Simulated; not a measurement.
Harmonic frequencies (cm⁻¹) at PBE0-D4/def2-TZVP from the program: 22, 56, 78, 127, 142, 165, 186, 231, 240, 266, 328, 389, 402, 430, 440, 455, 490, 749, 875, 929, 949, 1014, 1150, 1160, 1193, 1312, 1347, 1394, 1412, 1432, 1474, 1477, 1494, 1498, 3041, 3043, 3051, 3114, 3122, 3138, 3144, 3580.

Each molecule was computed in one conformer, which needn't be the lowest.

Task: Which molecule is it?
A. `[CH3][GeH]([CH3])[CH3]`
B. `CC(C)[NH][Ge]([Cl])([Cl])[Cl]`
C. `CC[N](C)[Ge]([Cl])([Cl])[Cl]`
D. `C=C[CH2][GeH2][F]`

Result: B.

Wall times of runs on species here: PBE0-D4/def2-TZVP vibrational analysis (4 runs), 99 s to 6.7 min each. They ran on 4 to 5 threads of various AMD EPYC, Arm Neoverse and Intel Xeon processors, plus one NVIDIA H100 GPU for 2 of the runs. Shared hosts and GPUs; development build.
